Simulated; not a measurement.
Values are calculated unless marked as measured or tabulated.
Cn, configuration [Rn] 5f14 6d9 7s2 7p1 (a chosen configuration; the ground configuration is not known).

Code: a radial shooting solver on a logarithmic mesh with Libxc functionals. Model: Dirac Kohn-Sham, BP86, spin-unpolarised, spherical densities, point nucleus; open shells are shared between the two j in proportion to 2j + 1.

Energy parts (eV):
| part | energy |
|---|---|
| total | -1293310.57 |
| kinetic | 1895133.51 |
| electron-nucleus | -3629060.60 |
| Hartree | 459950.92 |
| exchange-correlation | -19334.40 |

Orbitals (lengths in bohr, moments of r in powers of bohr; r(90%) holds 90 % of the orbital's charge):
orbital      occ.  eigenvalue (eV)      <r^2>   <1/r>  r(90%)
1s1/2           2        -192984.5  0.0001385   192.6  0.0186
2s1/2           2        -39221.53   0.001972   51.47  0.0647
2p1/2           2        -37969.76   0.001280   51.01  0.0547
2p3/2           4        -27058.39   0.002434   28.75  0.0728
3s1/2           2        -10493.26    0.01309   17.86   0.158
3p1/2           2        -9943.009    0.01150   17.65   0.151
3p3/2           4        -7303.920    0.01751   11.72   0.184
3d3/2           4        -6539.880    0.01281   11.61   0.163
3d5/2           6        -6092.480    0.01432   10.75   0.171
4s1/2           2        -2992.509    0.05902   7.542   0.327
4p1/2           2        -2735.111    0.05757   7.385   0.326
4p3/2           4        -1983.818    0.08178   5.375   0.387
4d3/2           4        -1612.594    0.07762   5.207   0.383
4d5/2           6        -1492.239    0.08446   4.899   0.399
4f5/2           6        -1005.141    0.07236   4.685   0.381
4f7/2           8        -969.7637    0.07535   4.571   0.388
5s1/2           2        -774.5745     0.2287   3.464   0.636
5p1/2           2        -662.2037     0.2386   3.333   0.653
5p3/2           4        -447.5190     0.3356   2.556   0.774
5d3/2           4        -292.2091     0.3792   2.352   0.833
5d5/2           6        -262.0794     0.4134   2.225   0.870
5f5/2           6         -79.3853     0.5750   1.851    1.06
5f7/2           8         -73.0750     0.6034   1.802    1.09
6s1/2           2        -140.6850     0.9540   1.531    1.30
6p1/2           2        -100.9705      1.100   1.407    1.41
6p3/2           4         -56.5763      1.689   1.072    1.75
6d3/2         3.6         -13.7313      3.053  0.8019    2.44
6d5/2         5.4         -10.3709      3.612  0.7374    2.67
7s1/2           2         -12.1572      6.283  0.5479    3.44
7p1/2    0.333333          -4.7083      10.80  0.4209    4.64
7p3/2    0.666667          -1.8273      24.20  0.2792    7.07

The highest occupied level is 7p3/2 at -1.827 eV. Summed over all electrons, <r^2> = 90.90 bohr^2, which gives a Langevin (diamagnetic) susceptibility term of -72 x 10^-6 cm^3/mol.

Cost: the calculation behind this took 0.24 s on one thread (processor not recorded).
